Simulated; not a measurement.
Consider the ligand exchange at the Sn–C bond: `NC#[C][SnH2][OH]` + H₂Se → `[OH][SnH2][SeH]` + `C#CN`.

Gas-phase electronic energies from the program, PBE0-D4/def2-TZVP geometries. CBS: MP2 limit from def2 TZ/QZ plus the TZ coupled-cluster correction, frozen cores. This one scheme is used for every species. Functionals use def2-TZVPP. B3LYP here is the variant with VWN-RPA as its local correlation; programs differ in this. def2 core potentials past Kr. For Se, Sn outer-core shells are correlated without core-valence functions, which leaves a few kJ/mol of doubt a bond. Scalar relativity is left out up to krypton. One conformer a species, not always the lowest.

```tsv
level	ΔE (kJ/mol)	difference from CCSD(T)/CBS
PBE-D4	-61.9	-2.7
r2SCAN-D4	-59.7	-0.5
B3LYP-D4	-61.5	-2.3
PBE	-61.7	-2.5
r2SCAN	-60.0	-0.8
PBE0	-61.1	-1.9
B3LYP	-61.0	-1.8
HF/def2-TZVPP	-56.8	2.4
MP2/def2-TZVPP	-49.4	9.8
SCS-MP2/def2-TZVPP	-47.5	11.7
CCSD/def2-TZVPP	-47.9	11.3
CCSD(T)/def2-TZVPP	-46.6	12.6
MP2/def2-QZVPP	-56.7	2.5
SCS-MP2/def2-QZVPP	-54.2	5.0
HF/CBS(def2)	-57.1	2.1
CCSD/CBS(def2)	-60.4	-1.2
CCSD(T)/CBS	-59.2	0
```

Largest T1 diagnostic among the species: 0.014.

In def2-TZVPP, CCSD(T) changes the Hartree–Fock value by +10.1 kJ/mol (the triples alone add +1.2 kJ/mol) and MP2 changes it by +7.4 kJ/mol.

CCSD(T)/CBS has its own doubt, a few kJ/mol and more with outer-core shells, so smaller differences from it don't rank the levels.

Wall-clock times of runs on species here (3 to 10 atoms): PBE-D4/def2-TZVPP single point (4 runs), 0.6 to 3.1 s each on 2 to 4 threads; CCSD(T)/def2-QZVPP single point (2 runs), 7.5 s to 2.9 min each on 2 threads. They ran on various AMD EPYC, Arm Neoverse and Intel Xeon processors (where recorded). Some hosts were shared, so the times are rough. The program was a development build.
